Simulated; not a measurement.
Compare A (`BC(C)N=C=C`) with its isomer B (`C=CB(C)C=N`).

Program: an electronic-structure code. Geometries: PBE0-D4/def2-TZVP. ΔE: electronic, gas phase. CCSD(T)/CBS is the MP2 limit (def2-TZVPP, def2-QZVPP) plus CCSD(T) − MP2 in def2-TZVPP, frozen cores. DFT in def2-TZVPP. B3LYP here is the variant with VWN-RPA as its local correlation; programs differ in this. Each species was taken in one conformer, which may not be the lowest.

(1) Which isomer does CCSD(T)/CBS put lower? Give the gap. (Estimate.)

(2) Give E(B) − E(A) in kJ/mol with HF/def2-TZVPP, MP2/def2-TZVPP, ωB97M-V, CCSD/def2-TZVPP, B3LYP-D4, r2SCAN-D4, CCSD(T)/def2-TZVPP. (An estimate is asked.)

Largest T1 diagnostic: 0.013.

## Answers

(1) The calculation gave: B, by 126.0 kJ/mol.

(2) Computed: HF/def2-TZVPP -115.6, MP2/def2-TZVPP -114.7, ωB97M-V -117.2, CCSD/def2-TZVPP -123.9, B3LYP-D4 -112.4, r2SCAN-D4 -108.7, CCSD(T)/def2-TZVPP -124.5. None reverses the order clearly.

Wall times of runs on species here: CCSD(T)/def2-TZVPP single point (2 runs), 10 to 14 min each. They ran on 4 threads of Arm Neoverse V2 or Intel Xeon Platinum 8259CL. Shared hosts; development build.
